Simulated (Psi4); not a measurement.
C$_{3}$F$_{3}$, charge +1, singlet, geometry from GFN2-xTB (a state made from the parent by changing its charge); WB97X-V/6-31G* in Psi4 1.11.

Input for Psi4:
```
memory 2 GB

molecule mol {
1 1
C     2.400048    0.019179    0.084277
C     1.227998    0.009813    0.043121
C    -0.378505   -0.003025   -0.013291
F    -0.687061   -0.978161   -0.802501
F    -0.763827   -0.193231    1.205027
F    -0.715473    1.154080   -0.478597
}

set {
  basis 6-31g*
  reference rks
  scf_type pk
  puream true
  d_convergence 1e-8
  dft_radial_points 99
  dft_spherical_points 590
}

energy('wb97x-v')
print_variables()
```

What the program printed (banner, timings and long lists left out):

```
   => Loading Basis Set <=

    Name: 6-31G*
    Role: ORBITAL
    Keyword: BASIS

         ---------------------------------------------------------
                                   SCF
               by Justin Turney, Rob Parrish, Andy Simmonett
                          and Daniel G. A. Smith
                              RKS Reference
         ---------------------------------------------------------

  ==> Geometry <==

    Molecular point group: c1
    Full point group: C1

    Geometry (in Angstrom), charge = 1, multiplicity = 1:

       Center              X                  Y                   Z               Mass
    ------------   -----------------  -----------------  -----------------  -----------------
         C            2.423306269818     0.019364991898     0.085093639130    12.000000000000
         C            1.251256269818     0.009998991898     0.043937639130    12.000000000000
         C           -0.355246730182    -0.002839008102    -0.012474360870    12.000000000000
         F           -0.663802730182    -0.977975008102    -0.801684360870    18.998403162730
         F           -0.740568730182    -0.193045008102     1.205843639130    18.998403162730
         F           -0.692214730182     1.154265991898    -0.477780360870    18.998403162730

  Running in c1 symmetry.

  Rotational constants: A =      0.19073  B =      0.10345  C =      0.10345 [cm^-1]
  Rotational constants: A =   5717.99903  B =   3101.36485  C =   3101.36400 [MHz]
  Nuclear repulsion =  223.444707226301745

  Charge       = 1
  Multiplicity = 1
  Electrons    = 44
  Nalpha       = 22
  Nbeta        = 22

  ==> Algorithm <==

  SCF Algorithm Type is PK.
  DIIS enabled.
  MOM disabled.
  Fractional occupation disabled.
  Guess Type is SAD.
  Energy threshold   = 1.00e-06
  Density threshold  = 1.00e-08
  Integral threshold = 1.00e-12

  ==> Primary Basis <==

  Basis Set: 6-31G*
    Blend: 6-31G*
    Number of shells: 36
    Number of basis functions: 84
    Number of Cartesian functions: 90
    Spherical Harmonics?: true
    Max angular momentum: 2

  ==> DFT Potential <==

   => LibXC <=

    Version 7.1.2
    S. Lehtola, C. Steigemann, M. J. T. Oliveira, and M. A. L. Marques,  SoftwareX 7, 1–5 (2018) (10.1016/j.softx.2017.11.002)

   => Composite Functional: WB97X-V <=

    wB97X-V Hyb-GGA Exchange-Correlation Functional

    N. Mardirossian and M. Head-Gordon,  Phys. Chem. Chem. Phys. 16, 9904–9924 (2014) (10.1039/C3CP54374A)

[...]
   @RKS iter   8:  -412.97400655739506   -6.49070e-06   1.02227e-05 DIIS
   @RKS iter   9:  -412.97400846817499   -1.91078e-06   2.71290e-06 DIIS
   @RKS iter  10:  -412.97400868237361   -2.14199e-07   4.95274e-07 DIIS
   @RKS iter  11:  -412.97400868980787   -7.43427e-09   8.18102e-08 DIIS
   @RKS iter  12:  -412.97400868988058   -7.27027e-11   1.45400e-08 DIIS
   @RKS iter  13:  -412.97400868988376   -3.18323e-12   9.99428e-09 DIIS
  Energy and wave function converged.

  ==> Post-Iterations <==

   Electrons on quadrature grid:
      Ntotal   =   44.0000001352 ; deviation = 1.352e-07

    Orbital Energies [Eh]
    ---------------------

    Doubly Occupied:

[...]
      22A     -0.733162

    Virtual:

[...]
    Final Occupation by Irrep:
              A
    DOCC [    22 ]
    NA   [    22 ]
    NB   [    22 ]

  @RKS Final Energy:  -412.97400868988376

   => Energetics <=

    Nuclear Repulsion Energy =            223.4447072263017446
    One-Electron Energy =               -1002.1727152467655060
    Two-Electron Energy =                 399.3686119109170249
    DFT Exchange-Correlation Energy =     -33.7951725706151862
    Empirical Dispersion Energy =           0.0000000000000000
    VV10 Nonlocal Energy =                  0.1805599902781715
    Total Energy =                       -412.9740086898837603

Computation Completed

Properties will be evaluated at   0.000000,   0.000000,   0.000000 [a0]

Properties computed using the SCF density matrix

 Multipole Moments:

 ------------------------------------------------------------------------------------
     Multipole            Electronic (a.u.)      Nuclear  (a.u.)        Total (a.u.)
 ------------------------------------------------------------------------------------

 L = 1.  Multiply by 2.5417464519 to convert [e a0] to [Debye]
 Dipole X            :          0.6421140            1.9778235            2.6199375
 Dipole Y            :          0.0051466            0.0158050            0.0209516
 Dipole Z            :          0.0225598            0.0694508            0.0920106
 Magnitude           :                                                    2.6216364

 ------------------------------------------------------------------------------------

  Variable Map:
  ----------------------------------------------------------------------------
[...]
  Array Variable Map:
  ----------------------------------------------------------------------------
[...]
[...]
```
